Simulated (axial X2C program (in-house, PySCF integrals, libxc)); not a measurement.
McH with a deliberately poor setting

Computed with an in-house relativistic program for diatomic molecules.

The run was started with this input:
```json
{
 "zs": [
  115,
  1
 ],
 "q": 0,
 "bas": [
  "dyall-v2z",
  "dyall-v2z"
 ],
 "levels": [
  "PBE0",
  "HF",
  "PBEsol",
  "B97-3"
 ],
 "cc": false,
 "r0": 1.94,
 "npts": 10,
 "nst": 2,
 "ntry": 6,
 "opt": {
  "nrad": 30,
  "nth": 10
 }
}
```
```bash
python so2c.py task.json out
```

Keys: zs atomic numbers; q charge; bas basis sets; levels methods; cc coupled cluster on or off; r0 starting distance in Å; npts points on the curve; nst determinants followed; ntry starts of the search; nrad radial grid points; nth angular grid points. HF also brings MP2.

Question: One numerical setting was spoiled on purpose. Which, and what came out?

Answer: Integration grid too coarse. The grid acts on the functional rows and the state search only. States: spin-free M_S = 1, Λ = 0; 2c Ω = 0. The apparent results, which are not to be taken for properties of McH:

| Hamiltonian | level | points converged | Re (Å) | ωe (cm⁻¹) | De (eV) | curve-fit residual (μEh) |
| --- | --- | --- | --- | --- | --- | --- |
| spin-free | PBE0 | 11 of 11 | 1.892 | 1678 | 2.20 | 0.6 |
| spin-free | HF | 11 of 11 | 1.902 | 1648 | 1.04 | 1 |
| spin-free | MP2 | 11 of 11 | 1.872 | 1806 | 1.85 | 2.4 |
| spin-free | PBEsol | 11 of 11 | 1.900 | 1628 | 2.45 | 0.64 |
| spin-free | B97-3 | 11 of 11 | 1.898 | 1661 | 2.33 | 0.43 |
| 2c | PBE0 | 11 of 11 | 2.078 | 1217 | 1.81 | 1.7 |
| 2c | HF | 11 of 11 | 2.102 | 1171 | 0.81 | 0.00033 |
| 2c | MP2 | 11 of 11 | 2.014 | 1321 | 1.57 | 0.044 |
| 2c | PBEsol | 11 of 11 | 2.079 | 1207 | 2.05 | 2.1 |
| 2c | B97-3 | 11 of 11 | 2.097 | 1186 | 1.87 | 0.76 |

Timing: 11 timed runs behind this (inputs of 2 atoms) took 0.69 to 14 s of wall time each (median 2.8 s), on one thread of Intel Xeon at 2.3 GHz. The hosts were shared, so the times are rough.
